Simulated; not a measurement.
Reactions of FGaH₂, SMILES `[F][GaH2]`.

Calculated with an electronic-structure code (gas phase, PBE0-D4/def2-TZVP geometries, no zero-point term in ΔE). CBS: MP2 limit from def2 TZ/QZ plus the TZ coupled-cluster correction, frozen cores. This one scheme is used for every species, atoms too. DFT in def2-TZVPP. B3LYP here is the variant with VWN-RPA as its local correlation; programs differ in this. Open shells (•) are unrestricted, without spin–orbit coupling. Spin–orbit coupling would lower the free atoms: a little for Cl. Bonds to Ga are less sure, by a few kJ/mol each and by 10 to 20 or more in all where they break to atoms, as the def2 sets lack core-valence functions. Scalar relativity is left out up to krypton. One conformer a species, not always the lowest.

```tsv
reaction	MP2/CBS(def2) (kcal/mol)	B3LYP-D4 (kcal/mol)	ωB97X-V (kcal/mol)	CCSD(T)/CBS(def2) (kcal/mol)
`[F][GaH2]` + `PP` → `P[PH][GaH2]` + H–F	7.9	14.0	14.4	9.4
`[F][GaH2]` + `OCC(F)(F)F` → `FC(F)(F)C[O][GaH2]` + H–F	4.1	6.5	7.3	4.6
`[F][GaH2]` + `N[SiH3]` → `N[SiH2][GaH2]` + H–F	21.7	22.4	23.5	20.6
`[F][GaH2]` + Cl• → `[F][GaH]`• + HCl	-24.3	-23.6	-21.5	-21.5
`[F][GaH2]` + `C=CNC` → `C=CN[CH2][GaH2]` + H–F	14.8	21.4	20.9	16.6
`[F][GaH2]` + `F[C](F)F`• → `[F][GaH]`• + `FC(F)F`	-29.4	-28.9	-27.1	-28.3
`[F][GaH2]` + `B1CN1` → `[GaH2][N]1BC1` + H–F	4.4	8.3	9.3	5.5
```

Largest T1 diagnostic: 0.017, for `[F][GaH]`•.

Wall-clock times of runs on species here (2 to 13 atoms): PBE0-D4/def2-TZVPP single point (16 runs), 0.15 to 4.5 s each on 2 to 4 threads, plus one NVIDIA H100 GPU for one of the runs; PBE0-D4/def2-TZVP vibrational analysis (15 runs), 1.2 s to 4.6 min each on 2 to 4 threads. They ran on various AMD EPYC, Arm Neoverse and Intel Xeon processors (where recorded). Some hosts and some GPUs were shared with other jobs. The program was a development build.
